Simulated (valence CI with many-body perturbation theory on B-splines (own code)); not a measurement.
Lv35+ in brief

Computed by configuration interaction combined with many-body perturbation theory (CI+MBPT): three valence electrons over a frozen Dirac-Fock core [Xe] 4f14 5d10, radial functions for each j: 8 s, 8 p, 9 d, 9 f, 6 g, 3 h, 2 i, with the one-electron correlation potential Σ1 (screened to all orders), the two-electron term Σ2, the three-electron term Σ3, Breit, model QED; selected single and double excitations, second order for the rest (own B-spline code, finite nucleus).

No measured spectrum was set against this ion. As an estimate, large intervals hold to a few tenths of a per cent, small ones and those within an open d or f shell to about a per cent. The start configuration was taken from a lighter ion of the sequence.

Levels are named by their leading jj configuration (3d3/2^4 stands for four electrons in 3d with j = 3/2), which in mixed levels can hold well under half, so a name can repeat and another be missing.

Rates and lifetimes use the calculated energies. Strong lines usually hold to 10 to 20 %, long lifetimes can be off by a factor of two.

(1) What is the ground level?

(2) Name the longest-lived excited levels whose lifetime is computed, and their main decay.

(3) How well does LS coupling describe the low levels?

(4) Where does the other parity begin?

(5) What is the ionisation energy?

## Answers

(1) (5f5/2^3) J=9/2, composition 59 % 5f3 4I° + 33 % 5f3 2H° + 6 % 5f3 2G°, g = 0.817.

(2) (5f5/2^3) J=5/2 at 48782 cm⁻¹ lives 211 ms, mostly by M1 to (5f5/2^3) J=3/2; (5f5/2^2 5f7/2) J=15/2 at 126090 cm⁻¹ lives 40.2 ms, mostly by M1 to (5f5/2^2 5f7/2) J=13/2; (5f5/2^2 5f7/2) J=13/2 at 111370 cm⁻¹ lives 3.40 ms, mostly by M1 to (5f5/2^2 5f7/2) J=11/2. The lifetime of (5f5/2^3) J=3/2 is too uncertain to give, and may be longer.

(3) Among the lowest 20 levels the leading LS term, summed over configurations, holds 50 % on average. For single configurations the figures are 50 % in LS and 96 % in jj coupling. Terms mix most in the J = 9/2 level at 99737 cm⁻¹, where the leading one holds 35 %.

(4) At (5f5/2^2 6s) J=7/2, 211400 cm⁻¹.

(5) 1076.3 eV.

The run behind this took 2.7 min of wall time on one thread of Arm Neoverse V1. The host was shared, so the time is rough.
